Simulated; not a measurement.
Stretching the Pb1–H2 bond in H2OPb (SMILES [OH][PbH]) (multiplicity 1 held, fragments rigid). Energies count from the point at 1.879 Å.
Geometry at that point (charge 0, multiplicity 1):
```xyz
4

Pb    -0.120    -0.102     0.141
H     -1.486     0.021    -1.143
O      1.299     0.894    -1.058
H      0.945     1.158    -1.914
```

Restricted levels (R-, RO-) in cc, def2 and unpolarised 6-31G sets keep to the state of the molecule at rest. Unrestricted levels (U-) break spin symmetry where that is lower. Active spaces are followed from a long bond inwards. Curves can end on different states.

Correlated levels freeze the cores. Filled d and f shells under p-block atoms count as core.

Run with an electronic-structure code (Gaussian orbitals).  In def2 rows elements past Kr take small-core potentials, without spin–orbit coupling.

```
level                                energy at R = 6.012 Å (eV)
-----------------------------------  --------------------------
R-PBE/def2-TZVPP                                          3.527
U-PBE/def2-TZVPP                                          2.655
R-r2SCAN/def2-TZVPP                                       3.848
U-r2SCAN/def2-TZVPP                                       2.651
R-wB97X-V/def2-TZVPP                                          ?
U-wB97X-V/def2-TZVPP                                          ?
U-MP2/def2-TZVPP                                          2.462
R-CCSD/def2-TZVPP                                         2.949
SC-NEVPT2 on CASSCF(2,2)/def2-TZVPP                       2.502
```

At this distance the bond is broken and R-CCSD, built on one closed-shell determinant, ends too high: its 2.949 eV reflects a failure of the method and is not the bond's true energy.

Question: What belongs in the gaps?

Answer: 
- R-wB97X-V/def2-TZVPP, energy at R = 6.012 Å (eV): 5.218
- U-wB97X-V/def2-TZVPP, energy at R = 6.012 Å (eV): 2.735

Doubts at one or more of the structures used: a restricted determinant that unrestricted orbitals would lower (R-PBE/def2-TZVPP, R-r2SCAN/def2-TZVPP, R-wB97X-V/def2-TZVPP, R-CCSD/def2-TZVPP); a spin-contaminated determinant (U-PBE/def2-TZVPP, U-r2SCAN/def2-TZVPP, U-wB97X-V/def2-TZVPP, U-MP2/def2-TZVPP); other coupled-cluster roots lie near (R-CCSD/def2-TZVPP); T1 above 0.05 (R-CCSD/def2-TZVPP).

The program is a code for electronic structure.
